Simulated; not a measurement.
Cost and result up the ladder for Cu(NH3)(OMe) (CH₆CuNO) (10 atoms). Charge 0, multiplicity 1. Geometry: PBE-D4/def2-SVP.

```xyz
10

Cu   -0.083    0.619   -0.035
N     0.523    2.108    1.023
H     1.526    2.309    0.885
H     0.392    1.947    2.033
H     0.016    2.978    0.796
O    -0.733   -0.651   -1.111
C    -0.464   -1.997   -0.927
H     0.621   -2.286   -1.025
H    -1.001   -2.606   -1.702
H    -0.797   -2.421    0.063
```

Hardware A = 2 threads of AMD EPYC 7R13 on a shared host; B = 2 threads of AMD EPYC 7R13 on a shared host and a share (18 GiB) of an NVIDIA H100 80GB HBM3. Times are rough, and most runs start from the orbitals of an earlier one. ωB97X-V/def2-TZVP serves as the yardstick here, not as an exact answer. Differences are given only for rows in sets of like size (and for xTB, whose basis is part of the method), since another set adds its own error. Binding counts from free atoms at the same level (Cu doublet, N quartet, H doublet, O triplet, C triplet; other spins of the atoms weren't run), without zero-point energy or a counterpoise term.

The 6-31G sets use Cartesian d functions. LC-ωPBE has ω = 0.4 bohr⁻¹. B3LYP takes the VWN-RPA correlation. Correlated methods freeze 12 core orbitals.

Correlated methods converge slowly with the basis.

```tsv
level	functions	wall time	binding energy per atom (eV)	difference from ωB97X-V/def2-TZVP (eV)
HF/6-31G [A]	68	0.84 s	2.29	–
PBE-D4/def2-SVP [A]	103	1.6 s	3.59	–
B3LYP-D4/6-31G [A]	68	1.7 s	3.47	–
PBE0-D4/def2-SVP [A]	103	2.2 s	3.47	–
BLYP-D4/def2-TZVP [A]	174	2.4 s	3.47	0.02
PBE-D4/def2-TZVPD [A]	216	3.4 s	3.53	0.09
LC-ωPBE/def2-TZVP [A]	174	3.6 s	3.43	-0.02
r2SCAN-D4/def2-TZVP [A]	174	4 s	3.45	0.00
PBE0-D4/def2-TZVP [A]	174	4 s	3.41	-0.03
BHLYP-D4/def2-TZVP [A]	174	4 s	3.29	-0.16
PBE0-D4/def2-TZVPD [A]	216	5.5 s	3.42	-0.03
CCSD(T)/def2-TZVP [B]	174	7 s	3.31	-0.14
B97M-V/def2-TZVP [A]	174	8.1 s	3.44	-0.01
ωB97X-V/def2-TZVP (with forces) [A]	174	11 s	3.45	0.00
```
